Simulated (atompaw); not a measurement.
## Pseudopotential generation for copper: PAW (atompaw), PBEsol, scalar-relativistic.

| Item | Value |
| --- | --- |
| Element | Cu (Z = 29) |
| Generator | atompaw 4.2.0.5 |
| Type | PAW |
| Functional | PBEsol |
| Relativity | scalar-relativistic |
| Frozen core | [Ne] 3s2 |
| Valence charge | 17 |
| Reference configuration | 3p6 3d10 4s1 4p0 |
| Partial waves | 4s (bound): rc 1.70 bohr; 4s channel at 3.75 Ry: rc 1.70 bohr; 3p (bound): rc 1.30 bohr; 4p (bound, empty): rc 1.20 bohr; 3d (bound): rc 1.70 bohr; 3d channel at 3.35 Ry: rc 1.25 bohr |
| Local potential | troulliermartins scheme with l = 3 at 0 Ry, radius 1.65 bohr |
| Core correction | smooth core density matched at 1.50 bohr |
| Augmentation charge | sinc compensation charge, radius 1.40 bohr; PAW radius 1.70 bohr; waves and projectors: custom polynom2 7 10 vanderbiltortho |

Task: Does the generator finish with these settings?

Result: Yes, a potential is produced.

Task: Estimate the cutoffs (Ry, on a coarse ladder) from which the occupation-weighted sum of valence levels, in a spherical-Bessel basis at the reference potential, stays within 10 and 1 mRy of its value at 400 Ry.

Result: 230 Ry and over 300 Ry.

Task: Does the potential have ghost states?

Result: Ghost state, extra bound levels that the all-electron valence spectrum of the same l lacks: s at -212.9 eV. A true bound ghost makes a file unfit for plane-wave use.

Task: Is the overlap operator S = 1 + Σ q|β⟩⟨β| positive definite (Bessel basis up to 400 Ry)?

Result: Yes: its lowest eigenvalue is 0.18 (s channel).

Task: Which valence shell sets the plane-wave cutoff?

Result: 3p: its level needs 260 Ry to come within 1 mRy, against 35 Ry for 3d.

The atompaw run behind this took 6.6 s of wall time on one thread (processor not recorded).
